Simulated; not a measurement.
The same ligand exchange along the group F, Cl, Br, I.

Calculated with an electronic-structure code (gas phase, PBE0-D4/def2-TZVP geometries, no zero-point term in ΔE). CCSD(T)/CBS is the MP2 limit (def2-TZVPP, def2-QZVPP) plus CCSD(T) − MP2 in def2-TZVPP, frozen cores. This one scheme is used for every species. DFT in def2-TZVPP. def2 core potentials past Kr. For Br, I, In outer-core shells are correlated without core-valence functions, which leaves a few kJ/mol of doubt a bond. Scalar relativity is left out up to krypton.

| reaction | CCSD(T)/CBS(def2) (kJ/mol) |
| --- | --- |
| `[F][InH2]` + `CNC` → `C[N](C)[InH2]` + H–F | 48 |
| `[Cl][InH2]` + `CNC` → `C[N](C)[InH2]` + HCl | ? |
| `[Br][InH2]` + `CNC` → `C[N](C)[InH2]` + HBr | 123 |
| `[InH2][I]` + `CNC` → `C[N](C)[InH2]` + HI | 135 |

Q: Fill in the missing values. (Estimate.)

A: the program gave: `[Cl][InH2]` + `CNC` → `C[N](C)[InH2]` + HCl: +104.6 kJ/mol.

Largest T1 diagnostic: 0.017, for `C[N](C)[InH2]`.

Wall-clock times of runs on species here: MP2/def2-QZVPP single point (3 runs), 5.5 to 19 s each. They ran on 2 to 4 threads (processor not recorded). Development build of the program.
